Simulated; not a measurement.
An input meant for C₁₈H₂₄, a nanocrystal cut from hexagonal diamond (charge 0, singlet; with a point charge).

```yaml
crystal:
  periodic: [false, false, false]
  atoms:
    - {symbol: C, position_ang: [-0.001126, -2.906279, -0.772633]}
    - {symbol: C, position_ang: [-0.002230, -2.904833, 0.778087]}
    - {symbol: C, position_ang: [-0.000710, -1.464743, -1.289476]}
    - {symbol: C, position_ang: [-1.247388, -0.720101, -0.784830]}
    - {symbol: h, position_ang: [-0.000976, -1.462333, 1.292198]}
    - {symbol: C, position_ang: [-1.247505, -0.718455, 0.786179]}
    - {symbol: C, position_ang: [-1.267098, 0.731118, -1.291535]}
    - {symbol: C, position_ang: [-2.515626, 1.453099, -0.776695]}
    - {symbol: C, position_ang: [-1.266971, 0.733738, 1.290191]}
    - {symbol: C, position_ang: [-2.515091, 1.455462, 0.774017]}
    - {symbol: C, position_ang: [1.246654, -0.721327, -0.784836]}
    - {symbol: C, position_ang: [1.246557, -0.720059, 0.786154]}
    - {symbol: C, position_ang: [1.267802, 0.729898, -1.291554]}
    - {symbol: C, position_ang: [0.000713, 1.439075, -0.786805]}
    - {symbol: C, position_ang: [1.267971, 0.732068, 1.290176]}
    - {symbol: C, position_ang: [0.000935, 1.440498, 0.784153]}
    - {symbol: C, position_ang: [2.516825, 1.451030, -0.776743]}
    - {symbol: C, position_ang: [2.517260, 1.451759, 0.773970]}
    - {symbol: H, position_ang: [-0.884151, -3.437204, -1.167357]}
    - {symbol: H, position_ang: [0.882725, -3.436859, -1.166005]}
    - {symbol: H, position_ang: [-0.886687, -3.433673, 1.172442]}
    - {symbol: H, position_ang: [0.880184, -3.436042, 1.173792]}
    - {symbol: H, position_ang: [-0.000732, -1.461537, -2.395090]}
    - {symbol: H, position_ang: [-2.148145, -1.239974, -1.159592]}
    - {symbol: H, position_ang: [-0.000907, -1.457018, 2.397801]}
    - {symbol: H, position_ang: [-2.148365, -1.237494, 1.161877]}
    - {symbol: H, position_ang: [-1.263296, 0.727970, -2.397147]}
    - {symbol: H, position_ang: [-3.416856, 0.952618, -1.170082]}
    - {symbol: H, position_ang: [-2.533322, 2.482783, -1.172760]}
    - {symbol: H, position_ang: [-1.263219, 0.732613, 2.395806]}
    - {symbol: H, position_ang: [-3.416757, 0.957571, 1.169647]}
    - {symbol: H, position_ang: [-2.530966, 2.486412, 1.166872]}
    - {symbol: H, position_ang: [2.146915, -1.242072, -1.159592]}
    - {symbol: H, position_ang: [2.146710, -1.240306, 1.161847]}
    - {symbol: H, position_ang: [1.263968, 0.726655, -2.397164]}
    - {symbol: H, position_ang: [0.001196, 2.478594, -1.162958]}
    - {symbol: H, position_ang: [1.264230, 0.730993, 2.395790]}
    - {symbol: H, position_ang: [0.001625, 2.480695, 1.158402]}
    - {symbol: H, position_ang: [3.417827, 0.951066, -1.171277]}
    - {symbol: H, position_ang: [2.534160, 2.481161, -1.171685]}
    - {symbol: H, position_ang: [3.417986, 0.951231, 1.168423]}
    - {symbol: H, position_ang: [2.535879, 2.482203, 1.167996]}
basis:
  gaussian: {orbitals: "6-31G*", point_charges: [{charge: 0.50, position_ang: [6.264, 0.662, -0.450]}]}
hamiltonian: {xc: {name: RPBE}, dispersion: d4}
scf: {lower_state_search: full}
output: {forces: true}
```

```sh
$ dft run in.yaml --threads 2 --pin off --events-out ev --progress --plain --max-ram 22528MiB --backend cuda --devices 0, --max-vram 18GiB
```

It prints (some lines left out):

```
Error: YAML parse error: error: line 8 column 16: `h` is not an element symbol (H … Og, case-exact)
  --> <input>:8:16
   |
 6 |     - {symbol: C, position_ang: [-0.000710, -1.464743, -1.289476]}
 7 |     - {symbol: C, position_ang: [-1.247388, -0.720101, -0.784830]}
 8 |     - {symbol: h, position_ang: [-0.000976, -1.462333, 1.292198]}
   |                ^ `h` is not an element symbol (H … Og, case-exact)
 9 |     - {symbol: C, position_ang: [-1.247505, -0.718455, 0.786179]}
10 |     - {symbol: C, position_ang: [-1.267098, 0.731118, -1.291535]}
   |
```

Question: What is wrong with this run?

Answer: An element symbol is wrong. The program refused the input.

Cost: the calculation behind this (42 atoms in its input) lasted 0.05 s of wall time on one NVIDIA H100 GPU, with 2 threads of AMD EPYC 7R13. The host and GPU were shared, and the program was a development build.
